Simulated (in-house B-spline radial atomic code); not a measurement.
# BHandHLYP excitations of Lv V (Lv4+)

Method: BHandHLYP. Computed with an all-electron radial atomic-structure program (B-spline basis): linear response of the closed shell [Rn] 5f14 6d10 7s2 with the functional's adiabatic kernel; scalar-relativistic (spin-free one-electron X2C), finite nucleus, no spin-orbit coupling, no double excitations, S, P, D and F terms only; shells from n = 5 respond. Only terms of natural parity with L up to 3 were computed.

The configuration is carried over from the isoelectronic series.

Spin-orbit coupling is strong here, so these LS terms don't match observed levels.

Command:
```bash
python run_td.py task.json out
```
Settings (radii: box in bohr, nucleus in fm):
```
Z                        116
electrons                112
configuration            [Rn] 5f14 6d10 7s2
hamiltonian              x2c
method                   bhandhlyp
box_radius               19.1
rms_radius               6.12259
intervals                70
```

Cost of the run: 2.6 s on 1 thread of Intel(R) Xeon(R) 6975P-C (Granite Rapids) (shared host).

The lowest states, in the order of their Tamm-Dancoff energies; the method's threshold (minus the highest occupied level) is 59.29 eV. Labels give the largest channel, * marks a mixed state, and oscillator strengths are full-response dipole values. Semilocal kernels can invert the small singlet-triplet splittings of Rydberg terms. Energies in eV:

```tsv
state	full response	Tamm-Dancoff	oscillator strength
7s → 7p 3P	18.399	18.502	-
7s → 7p 1P	?	?	?
6d → 7p 3P	25.995	26.048	-
6d → 7p 3F	26.219	26.287	-
6d → 7p 1F	26.924	26.937	-
6d → 7p 1P	28.002	28.172	1.66
7s → 8s 3S	32.77	32.77	-
7s → 8s 1S	33.38	33.42	-
7s → 7d 3D	34.39	34.39	-
7s → 7d 1D	34.77	34.78	-
7s → 6f 3F	?	?	-
7s → 6f 1F	36.53	36.56	-
7s → 8p 3P	39.27	39.29	-
7s → 8p 1P	39.51	39.53	0.00693
6d → 8s 3D	40.72	40.73	-
6d → 8s 1D	40.97	40.98	-
6d → 7d 3S	41.77	41.79	-
6d → 7d 3D	42.47	42.48	-
6d → 6f 3P	42.71	42.75	-
6d → 7d 1D	42.79	42.80	-
6d → 6f 3F	43.61	43.64	-
```

Question: Where does 7s → 7p 1P lie?

Answer: At 20.891 eV in full response, 21.125 eV in Tamm-Dancoff, oscillator strength 1.35.

Question: Where does 7s → 6f 3F lie?

Answer: At 35.54 eV in full response, 35.58 eV in Tamm-Dancoff.

Question: How large is the singlet-triplet splitting of 7s → 7p (P terms) in Tamm-Dancoff?

Answer: 2.62 eV, from the unrounded values.

Question: What polarisabilities and dispersion coefficient does the method give?

Answer: Dipole 7.365 bohr³, quadrupole 15.63 bohr⁵, C6 56.63 hartree·bohr⁶ for two such species.
